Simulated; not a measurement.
**Lu(amd)3 in a box, plane waves**

DFT PBE, spin-orbit coupling, plane waves, PAW, molecule in a box. The geometry was relaxed with Gaussian bases (r2SCAN; Lu lcecp-1-SVP with ECP60, N def2-SVP, C def2-SVP, H def2-SVP).

```yaml
crystal:
  lattice:
    - [14.86, 0.0, 0.0]
    - [0.0, 15.66, 0.0]
    - [0.0, 0.0, 12.59]
  atoms:
    - { symbol: Lu, position: [0.43868843, 0.49990741, 0.50007705] }
    - { symbol: "N", position: [0.57642665, 0.53010153, 0.58201112] }
    - { symbol: "N", position: [0.57642665, 0.46971137, 0.41814297] }
    - { symbol: C, position: [0.62255787, 0.49990613, 0.50007705] }
    - { symbol: H, position: [0.69733513, 0.49990549, 0.50007705] }
    - { symbol: H, position: [0.61457739, 0.55240868, 0.64272756] }
    - { symbol: H, position: [0.61457672, 0.44740358, 0.35742653] }
    - { symbol: "N", position: [0.34226245, 0.59800128, 0.58201112] }
    - { symbol: "N", position: [0.39737752, 0.62819604, 0.41814297] }
    - { symbol: C, position: [0.34675437, 0.65100894, 0.50007705] }
    - { symbol: H, position: [0.30936608, 0.71245977, 0.50007705] }
    - { symbol: H, position: [0.30282773, 0.61819923, 0.64272756] }
    - { symbol: H, position: [0.39866151, 0.67070179, 0.35742653] }
    - { symbol: "N", position: [0.3973755, 0.37161877, 0.58201112] }
    - { symbol: "N", position: [0.3422611, 0.40181418, 0.41814297] }
    - { symbol: C, position: [0.34675236, 0.34880651, 0.50007705] }
    - { symbol: H, position: [0.30936339, 0.28735632, 0.50007705] }
    - { symbol: H, position: [0.39865949, 0.32911367, 0.64272756] }
    - { symbol: H, position: [0.30282638, 0.38161686, 0.35742653] }
basis:
  ecutwfc: 420
  ecutrho_ratio: 4
kpoints:
  mp_grid: { grid: [1, 1, 1] }
hamiltonian:
  xc: pbe
scf:
  occupations: { method: gaussian, width: 0.01 }
output:
  forces: true
  eigenvalues: true
  populations: true
  hubbard: { sites: [{ species: Lu, l: f }] }
  write_density: true
  write_potential: true
  elf: true
  volumetric_format: npy
magnetization:
  noncollinear: true
  spin_orbit: true
```

Command:
```sh
dft run input.yaml --threads 4 --pin off --max-ram 8192MiB --backend cpu --events-out ev --progress --plain --runs-dir out
```
It took 21 s on 4 threads of AMD EPYC 9R45 96-Core Processor (Zen 5), on a shared host, peak memory 4.9 GiB.

Problem. How does the SCF go?

Solution. 
```
SCF iter   1: F=—  HF=-17969.407669 eV  |F-HF|=—  |Δ(HF+E_count)|=         —  Δρ=3.58e-2
preconditioner: auto → Resta (q_TF=auto, 1.484 Å⁻¹)  ε∞=1.2  [insulator: Δε(μ)=4.470 eV  Ē_g=11.914 eV  σ=0.010 eV  W_gap=1.00  n_
spin=Noncollinear: Resta preconditioning applied to the charge; magnetization (m_x, m_y, m_z) channels mix plain (no charge-respon
SCF iter   2: F=—  HF=-17956.554486 eV  |F-HF|=—  |Δ(HF+E_count)|=    1.29e1  Δρ=1.56e-2
SCF iter   3: F=—  HF=-17954.813750 eV  |F-HF|=—  |Δ(HF+E_count)|=    1.74e0  Δρ=7.72e-3
...
SCF iter   7: F=—  HF=-17954.615203 eV  |F-HF|=—  |Δ(HF+E_count)|=   3.43e-5  Δρ=7.41e-5
SCF iter   8: F=—  HF=-17954.615205 eV  |F-HF|=—  |Δ(HF+E_count)|=   1.41e-6  Δρ=1.91e-5
SCF iter   9: F=—  HF=-17954.615107 eV  |F-HF|=—  |Δ(HF+E_count)|=   9.73e-5  Δρ=9.88e-6
SCF iter  10: F=—  HF=-17954.615107 eV  |F-HF|=—  |Δ(HF+E_count)|=   3.98e-7  Δρ=2.98e-6
SCF iter  11: F=-17954.615107 eV  HF=-17954.615107 eV  |F-HF|=4.67e-9  |Δ(HF+E_count)|=   2.85e-8  Δρ=1.19e-6
```

Problem. Which levels lie next to the highest filled one (eV, counted from it)?

Solution. Filled: -1.11, -1.11, -1.03, -1.03, -0.05, -0.05, -0.01, -0.01, 0.00, 0.00. Empty: 4.34, 4.34, 4.37, 4.37, 4.43, 4.43, 4.79, 4.79.

Problem. How is the f shell of Lu1 filled?

Solution. Natural occupations, full = 1; spinor: 1.00, 1.00, 1.00, 1.00, 1.00, 1.00, 1.00, 1.00, 1.00, 1.00, 1.00, 1.00, 1.00, 1.00; in all 13.99 e. Spin moment (0.00, 0.00, 0.00) μB, orbital moment (0.00, 0.00, 0.00) μB.

Problem. What forces are left at this geometry, relaxed with Gaussian bases (eV/Å)?

Solution. 
```
Lu   0.01  0.00  0.00
N   -0.27 -0.02 -0.01
N   -0.27  0.02  0.01
C    0.47  0.00  0.00
H   -0.16  0.00  0.00
H    0.00  0.01  0.04
H    0.00 -0.01 -0.04
N    0.15 -0.22 -0.01
N    0.11 -0.24  0.01
C   -0.23  0.41  0.00
H    0.08 -0.14  0.00
H   -0.01 -0.01  0.04
H    0.01  0.01 -0.04
N    0.11  0.24 -0.01
N    0.15  0.22  0.01
C   -0.23 -0.41  0.00
H    0.08  0.14  0.00
H    0.01 -0.01  0.04
H   -0.01  0.01 -0.04
```

The highest of the empty levels listed lie near the vacuum level and may be states of the box.

The forces come from the other functional as well as from the basis.

No frequency check is given that shows the relaxed geometry to be a minimum. An lcecp potential fixes the number of 4f electrons, so in runs with it no electron can move into or out of that shell.
